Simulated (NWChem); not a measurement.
System: CH$_{5}$BF$_{2}$O; SMILES of its parts OC.FBF

Here is an NWChem input.

```
start job
memory heap 200 mb stack 900 mb global 1100 mb
geometry units angstroms noautosym nocenter noautoz
  B     -0.047045     0.828256     0.467997
  H      0.385154     1.213107     1.539019
  F      0.670286     1.173863    -0.639627
  F     -1.389053     0.832681     0.278172
  C     -0.065976    -1.641223    -0.550096
  O      0.271861    -0.851563     0.593473
  H      0.537084    -1.347108    -1.420615
  H     -1.123051    -1.437266    -0.752614
  H      0.071332    -2.704630    -0.312476
  H      1.203194    -0.959290     0.827901
end
basis spherical
  B library 6-31g*
  H library 6-31g*
  F library 6-31g*
  C library 6-31g*
  O library 6-31g*
end
dft
  xc hfexch
  iterations 150
end
property
  shielding
  efieldgrad
end
task dft property
```

Output (shortened):

```
             Northwest Computational Chemistry Package (NWChem) 7.3.0
             --------------------------------------------------------

                             Geometry "geometry" -> ""
                             -------------------------

 Output coordinates in angstroms (scale by  1.889725989 to convert to a.u.)

  No.       Tag          Charge          X              Y              Z
 ---- ---------------- ---------- -------------- -------------- --------------
    1 B                    5.0000    -0.04704500     0.82825600     0.46799700
    2 H                    1.0000     0.38515400     1.21310700     1.53901900
    3 F                    9.0000     0.67028600     1.17386300    -0.63962700
    4 F                    9.0000    -1.38905300     0.83268100     0.27817200
    5 C                    6.0000    -0.06597600    -1.64122300    -0.55009600
    6 O                    8.0000     0.27186100    -0.85156300     0.59347300
    7 H                    1.0000     0.53708400    -1.34710800    -1.42061500
    8 H                    1.0000    -1.12305100    -1.43726600    -0.75261400
    9 H                    1.0000     0.07133200    -2.70463000    -0.31247600
   10 H                    1.0000     1.20319400    -0.95929000     0.82790100

 Effective nuclear repulsion energy (a.u.)     189.5782050496

  xc_inp: hfexch multiplicative factor not found.
                              NWChem Property Module
                              ----------------------

  itol2e modified to match energy
  convergence criterion.

                                 NWChem DFT Module
                                 -----------------

 Summary of "ao basis" -> "ao basis" (spherical)
 ------------------------------------------------------------------------------
       Tag                 Description            Shells   Functions and Types
 ---------------- ------------------------------  ------  ---------------------
 B                           6-31g*                  6       14   3s2p1d
 H                           6-31g*                  2        2   2s
 F                           6-31g*                  6       14   3s2p1d
 C                           6-31g*                  6       14   3s2p1d
 O                           6-31g*                  6       14   3s2p1d

  itol2e modified to match energy
  convergence criterion.

            General Information
            -------------------
          SCF calculation type: DFT
          Wavefunction type:  closed shell.
          No. of atoms     :    10
          No. of electrons :    42
           Alpha electrons :    21
            Beta electrons :    21
          Charge           :     0
          Spin multiplicity:     1
          Use of symmetry is: off; symmetry adaption is: off
          Maximum number of iterations: 150
          AO basis - number of functions:    80
                     number of shells:    40
          Convergence on energy requested:  1.00D-07
          Convergence on density requested:  1.00D-05
          Convergence on gradient requested:  5.00D-04

              XC Information
              --------------
                     Hartree-Fock (Exact) Exchange  1.000

      Superposition of Atomic Density Guess
      -------------------------------------

 Sum of atomic energies:        -338.17652161

      Non-variational initial energy
      ------------------------------

 Total energy =    -339.940225
 1-e energy   =    -843.777745
 2-e energy   =     314.259315
 HOMO         =      -0.388091
 LUMO         =       0.114687

   convergence    iter        energy       DeltaE   RMS-Dens  Diis-err
 ---------------- ----- ----------------- --------- --------- ---------
 d= 0,ls=0.0,diis     1   -339.2182416588 -5.29D+02  7.42D-03  7.12D-01
 d= 0,ls=0.0,diis     2   -339.2885293542 -7.03D-02  2.14D-03  1.67D-01
 d= 0,ls=0.0,diis     3   -339.3018917055 -1.34D-02  6.93D-04  5.46D-03
 d= 0,ls=0.0,diis     4   -339.3026654517 -7.74D-04  1.36D-04  1.53D-04
 d= 0,ls=0.0,diis     5   -339.3026926569 -2.72D-05  4.17D-05  1.65D-05
  Resetting Diis
 d= 0,ls=0.0,diis     6   -339.3026953367 -2.68D-06  1.58D-05  2.01D-06
 d= 0,ls=0.0,diis     7   -339.3026956982 -3.61D-07  3.67D-06  1.21D-07
 d= 0,ls=0.0,diis     8   -339.3026957193 -2.11D-08  1.35D-06  2.80D-08

         Total DFT energy =     -339.302695719289
      One electron energy =     -847.078765071546
           Coulomb energy =      357.598242357266
    Exchange-Corr. energy =      -39.400378054583
 Nuclear repulsion energy =      189.578205049574

 Numeric. integr. density =        0.000000000000

                       DFT Final Molecular Orbital Analysis
                       ------------------------------------

 Vector   19  Occ=2.000000D+00  E=-5.682548D-01
              MO Center= -3.1D-01, -1.0D+00, -2.4D-01, r^2= 2.7D+00
   Bfn.  Coefficient  Atom+Function         Bfn.  Coefficient  Atom+Function
  ----- ------------  ---------------      ----- ------------  ---------------
    47      0.311368   5 C  px               35     -0.236334   4 F  pz
    75     -0.217186   8 H  s                61     -0.199937   6 O  px
    62      0.181989   6 O  py               51      0.179189   5 C  px
    48     -0.176859   5 C  py               39     -0.171774   4 F  pz
    65     -0.155595   6 O  px               76     -0.152788   8 H  s

 Vector   20  Occ=2.000000D+00  E=-5.294626D-01
              MO Center=  2.3D-01, -1.1D+00, -1.1D-01, r^2= 2.2D+00
   Bfn.  Coefficient  Atom+Function         Bfn.  Coefficient  Atom+Function
  ----- ------------  ---------------      ----- ------------  ---------------
    63      0.330038   6 O  pz               62     -0.271817   6 O  py
    67      0.265156   6 O  pz               66     -0.229889   6 O  py
    49     -0.203722   5 C  pz               73      0.200261   7 H  s
    61     -0.184033   6 O  px               74      0.176165   7 H  s
    48      0.168638   5 C  py               65     -0.148614   6 O  px

 Vector   21  Occ=2.000000D+00  E=-4.704685D-01
              MO Center=  1.6D-01,  9.0D-01,  9.3D-01, r^2= 1.9D+00
   Bfn.  Coefficient  Atom+Function         Bfn.  Coefficient  Atom+Function
  ----- ------------  ---------------      ----- ------------  ---------------
    16      0.405670   2 H  s                15      0.286827   2 H  s
     5      0.256224   1 B  pz               21     -0.194983   3 F  pz
    35     -0.187855   4 F  pz               62     -0.185880   6 O  py
    66     -0.158590   6 O  py               25     -0.152944   3 F  pz
    39     -0.148808   4 F  pz               64     -0.129217   6 O  s

[...]

          -----------------------------------------
          Chemical Shielding Tensors (GIAO, in ppm)
          -----------------------------------------

                                NWChem CPHF Module
                                ------------------

  scftype          =     RHF
  nclosed          =       21
  nopen            =        0
  variables        =     1239
  # of vectors     =        3
  tolerance        = 0.10D-03
  level shift      = 0.00D+00
  max iterations   =       50
  max subspace     =       30

 SCF residual:    9.9853666367574192E-005

Iterative solution of linear equations
  No. of variables     1239
  No. of equations        3
  Maximum subspace       30
        Iterations       50
       Convergence  1.0D-04

   iter   nsub   residual    time
   ----  ------  --------  ---------
     1      3    7.60D-01      18.4
     2      6    8.00D-02      20.0
     3      9    1.58D-02      21.6
     4     12    2.62D-03      23.2
     5     15    2.51D-04      24.8
     6     18    4.67D-05      26.3

      Atom:    1  B
        Diamagnetic
    192.8192      0.4433     -2.5163
      0.4433    187.5981     -1.7244
     -2.5163     -1.7244    187.4847

        Paramagnetic
    -72.2620      0.4083      3.7688
      0.4083    -75.0129      2.1988
      3.7688      2.1988    -66.0116

        Total Shielding Tensor
    120.5572      0.8517      1.2526
      0.8517    112.5852      0.4744
      1.2526      0.4744    121.4730

           isotropic =     118.2051
          anisotropy =       6.3334

          Principal Components and Axis System
                 1           2           3
              122.4274    119.7060    112.4820

      1         0.5820      0.8071     -0.0989
      2         0.0893      0.0574      0.9943
      3         0.8083     -0.5876     -0.0387

      Atom:    2  H
        Diamagnetic
     26.7480      1.4702      3.3153
      1.4702     28.9463      4.3715
      3.3153      4.3715     34.3056

        Paramagnetic
      0.1224     -0.8243     -1.6326
     -0.8243      0.2352     -1.6869
     -1.6326     -1.6869     -3.1509

        Total Shielding Tensor
     26.8704      0.6459      1.6827
      0.6459     29.1815      2.6845
      1.6827      2.6845     31.1547

           isotropic =      29.0689
          anisotropy =       6.6355

          Principal Components and Axis System
                 1           2           3
               33.4926     27.4711     26.2429

      1         0.2565     -0.3501      0.9009
      2         0.5383      0.8259      0.1676
      3         0.8028     -0.4420     -0.4003

      Atom:    3  F
        Diamagnetic
    471.3443      3.8014    -10.5525
      3.8014    469.5868     -6.2642
    -10.5525     -6.2642    478.2325

        Paramagnetic
   -114.0599    -37.2846    -19.8862
    -37.2846    -89.7831     -6.6194
    -19.8862     -6.6194   -101.9562

        Total Shielding Tensor
    357.2844    -33.4832    -30.4388
    -33.4832    379.8037    -12.8836
    -30.4388    -12.8836    376.2764

           isotropic =     371.1215
          anisotropy =      53.9099

          Principal Components and Axis System
                 1           2           3
              407.0614    390.4554    315.8477

      1        -0.6666     -0.1099      0.7372
      2         0.6325     -0.6068      0.4815
      3         0.3945      0.7872      0.4740

      Atom:    4  F
        Diamagnetic
    488.1925     -1.9315      1.9490
     -1.9315    466.2709     -0.2328
      1.9490     -0.2328    462.9000

        Paramagnetic
    -90.0510     17.0900      8.4379
     17.0900    -69.0796    -22.7314
      8.4379    -22.7314   -126.6031

        Total Shielding Tensor
    398.1415     15.1586     10.3869
     15.1586    397.1913    -22.9642
     10.3869    -22.9642    336.2969

           isotropic =     377.2099
          anisotropy =      55.2524

          Principal Components and Axis System
                 1           2           3
              414.0449    392.0046    325.5803

      1         0.6337      0.7467     -0.2021
      2         0.7608     -0.5543      0.3376
      3        -0.1401      0.3677      0.9193

      Atom:    5  C
        Diamagnetic
    239.7077      2.7438      3.0739
      2.7438    249.5850      9.5940
      3.0739      9.5940    253.1427

        Paramagnetic
   -102.9589      9.5106      8.8810
      9.5106    -96.0600     16.9965
      8.8810     16.9965    -79.7836

        Total Shielding Tensor
    136.7488     12.2545     11.9549
     12.2545    153.5250     26.5905
     11.9549     26.5905    173.3591

           isotropic =     154.5443
          anisotropy =      63.0224

          Principal Components and Axis System
                 1           2           3
              196.5592    137.0100    130.0637

      1         0.2712      0.5080      0.8175
      2         0.5607      0.6070     -0.5632
      3         0.7824     -0.6111      0.1202

      Atom:    6  O
        Diamagnetic
    396.6911     -1.4885      7.8406
     -1.4885    397.8902      8.3166
      7.8406      8.3166    397.0550

        Paramagnetic
    -51.3395    -25.4022      1.8927
    -25.4022    -89.3993    -24.2238
      1.8927    -24.2238   -136.2438

        Total Shielding Tensor
    345.3516    -26.8907      9.7333
    -26.8907    308.4910    -15.9072
      9.7333    -15.9072    260.8112

           isotropic =     304.8846
          anisotropy =      85.8108

          Principal Components and Axis System
                 1           2           3
              362.0918    296.6012    255.9607

      1         0.8629      0.5049     -0.0202
      2        -0.4799      0.8313      0.2803
      3         0.1583     -0.2322      0.9597

      Atom:    7  H
        Diamagnetic
     24.8531      1.3948     -6.4423
      1.3948     25.1966      0.6031
     -6.4423      0.6031     35.7435

        Paramagnetic
      0.6425     -0.7624      4.1188
     -0.7624      2.6451      1.7367
      4.1188      1.7367     -2.9182

        Total Shielding Tensor
     25.4955      0.6324     -2.3235
      0.6324     27.8417      2.3398
     -2.3235      2.3398     32.8253

           isotropic =      28.7209
          anisotropy =       8.2088

          Principal Components and Axis System
                 1           2           3
               34.1934     27.6647     24.3044

      1        -0.2231      0.4560      0.8616
      2         0.3173      0.8697     -0.3781
      3         0.9217     -0.1890      0.3388

      Atom:    8  H
        Diamagnetic
     35.2699     -0.2278      5.1954
     -0.2278     25.4072      2.4606
      5.1954      2.4606     24.7528

        Paramagnetic
     -4.9313      1.3873     -1.9522
      1.3873      2.3114      0.3120
     -1.9522      0.3120      2.1169

        Total Shielding Tensor
     30.3386      1.1595      3.2432
      1.1595     27.7186      2.7726
      3.2432      2.7726     26.8697

           isotropic =      28.3089
          anisotropy =       7.6186

          Principal Components and Axis System
                 1           2           3
               33.3880     27.6328     23.9060

      1         0.7324     -0.6012     -0.3197
      2         0.4141      0.7660     -0.4918
      3         0.5405      0.2277      0.8099

      Atom:    9  H
        Diamagnetic
     22.2447     -0.9769      0.6793
     -0.9769     40.2859      0.4709
      0.6793      0.4709     24.3010

        Paramagnetic
      2.6826      1.4247      0.1761
      1.4247     -5.7944      1.4759
      0.1761      1.4759      3.2922

        Total Shielding Tensor
     24.9272      0.4478      0.8554
      0.4478     34.4915      1.9468
      0.8554      1.9468     27.5932

           isotropic =      29.0040
          anisotropy =       9.0616

          Principal Components and Axis System
                 1           2           3
               35.0451     27.2921     24.6747

      1         0.0646      0.2828      0.9570
      2         0.9637     -0.2667      0.0138
      3         0.2592      0.9214     -0.2897

      Atom:   10  H
        Diamagnetic
     41.4301     -3.5970      8.0074
     -3.5970     21.7400     -0.3371
      8.0074     -0.3371     21.7171

        Paramagnetic
     -1.4026      0.6171     -1.2011
      0.6171      3.9431      1.3469
     -1.2011      1.3469      4.4451

        Total Shielding Tensor
     40.0275     -2.9799      6.8062
     -2.9799     25.6831      1.0098
      6.8062      1.0098     26.1622

           isotropic =      30.6243
          anisotropy =      18.7700

          Principal Components and Axis System
                 1           2           3
               43.1376     26.6389     22.0962

      1         0.9223     -0.0867     -0.3767
      2        -0.1365      0.8386     -0.5274
      3         0.3617      0.5378      0.7616
```

Level: Hartree-Fock/6-31G* (spherical d), GIAO. All runs use the structure optimised with PBE0/def2-SVP. NWChem prints the field gradient with the sign opposite to the second derivative of the potential. The printed shielding anisotropy is the first printed principal value minus the mean of the other two.
